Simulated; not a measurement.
Consider the substitution at a C–C bond: `COC(=O)CC(=O)C(F)(F)F` + `OB(O)[TeH]` → `OB(O)[Te]C(F)(F)F` + `COC(=O)CC=O`.

Program: an electronic-structure code. Geometries: PBE0-D4/def2-TZVP. ΔE: electronic, gas phase. CCSD(T)/CBS adds triple-zeta CCSD(T) − MP2 to the extrapolated MP2 energy (def2 sets, frozen cores). DFT in def2-TZVPP. B3LYP here is the variant with VWN-RPA as its local correlation; programs differ in this. def2 core potentials past Kr. For Te outer-core shells are correlated without core-valence functions, which leaves a few kJ/mol of doubt a bond. Each species was taken in one conformer, which may not be the lowest.

| level | ΔE (kJ/mol) | difference from CCSD(T)/CBS |
| --- | --- | --- |
| PBE-D4 | -1.2 | -9.2 |
| r2SCAN-D4 | 8.1 | 0.1 |
| PBE0-D4 | 8.4 | 0.4 |
| B3LYP-D4 | 1.3 | -6.7 |
| ωB97X-V | 10.8 | 2.8 |
| ωB97M-V | 9.5 | 1.5 |
| B2PLYP | 5.6 | -2.4 |
| PBE | -1.8 | -9.8 |
| r2SCAN | 7.4 | -0.6 |
| PBE0 | 7.8 | -0.2 |
| B3LYP | 0.9 | -7.1 |
| HF/def2-TZVPP | 23.6 | 15.6 |
| MP2/def2-TZVPP | 13.4 | 5.4 |
| SCS-MP2/def2-TZVPP | 14.0 | 6.0 |
| CCSD/def2-TZVPP | 17.9 | 9.9 |
| CCSD(T)/def2-TZVPP | 15.6 | 7.6 |
| HF/def2-QZVPP | 23.3 | 15.3 |
| MP2/def2-QZVPP | 8.9 | 0.9 |
| SCS-MP2/def2-QZVPP | 10.0 | 2.0 |
| HF/CBS(def2) | 23.3 | 15.3 |
| MP2/CBS(def2) | 5.8 | -2.2 |
| CCSD/CBS(def2) | 10.3 | 2.3 |
| CCSD(T)/CBS | 8.0 | 0 |

Largest T1 diagnostic among the species: 0.015.

In def2-TZVPP, CCSD(T) changes the Hartree–Fock value by −8.0 kJ/mol (the triples alone add −2.3 kJ/mol) and MP2 changes it by −10.3 kJ/mol. From PBE to PBE0 (25 % exact exchange), in def2-TZVPP and without D4, ΔE moves by +9.6 kJ/mol.

CCSD(T)/CBS has its own doubt, a few kJ/mol and more with outer-core shells, so smaller differences from it don't rank the levels.

Wall times of runs on species here (7 to 16 atoms): PBE-D4/def2-TZVPP single point (4 runs), 2.2 to 6.5 s each on 2 to 4 threads, plus one NVIDIA H100 GPU for 2 of the runs; PBE0-D4/def2-TZVP vibrational analysis (3 runs), 92 s to 5.3 min each on 2 to 4 threads, plus one NVIDIA H100 GPU for one of the runs. They ran on AMD EPYC 7R13 or Arm Neoverse V1 (where recorded). Some hosts and some GPUs were shared, so the times are rough. The program was a development build.
